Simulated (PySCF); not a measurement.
Two species compared at the same levels of theory.

First species: C7H13PS.
SMILES: `CC1=C(C)[P@@](C)(=S)CC1`

Second species: C4H13NP2Si.
Bonds: C1–C2 (double), C2–C3, C3–N4, N4–C5, N4–Si6, Si6–P7, Si6–P8. Hydrogens: H9, H10 on C1; H11 on C2; H12, H13 on C3; H14, H15, H16 on C5; H17 on Si6; H18, H19 on P7; H20, H21 on P8.

Levels: PBE0/pcSseg-1 for HOMO energy, LUMO energy and HOMO–LUMO gap. Geometries: GFN2-xTB. All species are isolated and taken at one optimised geometry, non-relativistic unless stated; the electronic structure was computed with PySCF and density fitting.

```json
{"property": "HOMO energy", "column X": "-6.21 eV", "column Y": "-6.57 eV"}
{"property": "LUMO energy", "column X": "-0.30 eV", "column Y": "0.02 eV"}
{"property": "HOMO–LUMO gap", "column X": "5.91 eV", "column Y": "6.59 eV"}
```

Q: Which column belongs to which species?

A: Column X is the first species and column Y the second. The first has 22 atoms and 86 electrons, the second 21 and 88.

Q: How does each property change from the first species to the second?

A: HOMO energy -0.36 eV; LUMO energy +0.32 eV; HOMO–LUMO gap +0.68 eV.

One conformer stands for the species.

Run times: of two timed runs behind this (PBE0/pcSseg-1 NMR shielding; inputs of 21 to 22 atoms), the shorter took 46 s of wall time and the longer 90 s, on one thread of Arm Neoverse N1 or Arm Neoverse V2. The hosts were shared, so the times are rough.
